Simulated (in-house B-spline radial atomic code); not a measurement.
Radial electron density of Cf⁶⁺, [Rn] (5f5/2)6. Method: Dirac-Hartree-Fock, average of the jj configuration, Fermi nucleus of rms radius 5.84348 fm. Calculated with an all-electron radial atomic-structure program (B-spline basis).

Columns: r (bohr), 4πr²n(r) (electrons per bohr), bar.

```
0.000253    5.071 #
0.000315    6.975 ##
0.000391    9.465 ##
0.000485    12.73 ###
0.000602       17 ####
0.000748    22.56 #####
0.000929    29.65 #######
 0.00115    38.43 #########
 0.00143    49.49 ###########
 0.00178     62.9 ##############
 0.00221    78.37 ##################
 0.00274    95.52 ######################
  0.0034    113.6 ##########################
 0.00423    131.3 ##############################
 0.00525    145.9 #################################
 0.00652    155.5 ####################################
 0.00809    157.9 ####################################
    0.01    153.3 ###################################
  0.0125    144.2 #################################
  0.0155    137.5 ###############################
  0.0192    140.2 ################################
  0.0239    156.1 ####################################
  0.0296    178.3 #########################################
  0.0368    192.4 ############################################
  0.0457    185.5 ##########################################
  0.0568    164.9 ######################################
  0.0705    157.2 ####################################
  0.0875      175 ########################################
   0.109    190.1 ###########################################
   0.135    167.2 ######################################
   0.168    128.3 #############################
   0.208      125 #############################
   0.258    141.1 ################################
   0.321    120.9 ############################
   0.398    75.17 #################
   0.494     51.2 ############
   0.614    47.27 ###########
   0.762    38.28 #########
   0.946    25.53 ######
    1.18     16.8 ####
    1.46    10.55 ##
    1.81    4.936 #
    2.25    1.448 
    2.79   0.2442 
    3.47  0.01978 
    4.31 0.0006782 
    5.35 8.011e-06
```

On this grid the curve has 4 maxima, near 0.00809, 0.0368, 0.109, 0.258 bohr.

The 5f5/2 radial function P(r) = rR(r), positive near the nucleus, with its small component Q(r) (sign convention: Q ≈ (P' + κP/r)/2c):

```json
{"r (bohr)": "0.0155", "P": "0.00117", "Q": "0.001532"}
{"r (bohr)": "0.0239", "P": "0.004974", "Q": "0.004358"}
{"r (bohr)": "0.0368", "P": "0.01952", "Q": "0.01108"}
{"r (bohr)": "0.0568", "P": "0.06808", "Q": "0.02408"}
{"r (bohr)": "0.0875", "P": "0.1948", "Q": "0.04104"}
{"r (bohr)": "0.135", "P": "0.4194", "Q": "0.04868"}
{"r (bohr)": "0.208", "P": "0.5755", "Q": "0.02996"}
{"r (bohr)": "0.321", "P": "0.2797", "Q": "-0.00638"}
{"r (bohr)": "0.494", "P": "-0.5144", "Q": "-0.02582"}
{"r (bohr)": "0.762", "P": "-1.085", "Q": "-0.01757"}
{"r (bohr)": "1.18", "P": "-0.8768", "Q": "-0.004637"}
{"r (bohr)": "1.81", "P": "-0.3608", "Q": "-5.846e-05"}
{"r (bohr)": "2.79", "P": "-0.06347", "Q": "0.0001905"}
{"r (bohr)": "4.31", "P": "-0.002939", "Q": "1.528e-05"}
```

Timing: the calculation behind this took 4 s of wall time on one thread (processor not recorded).
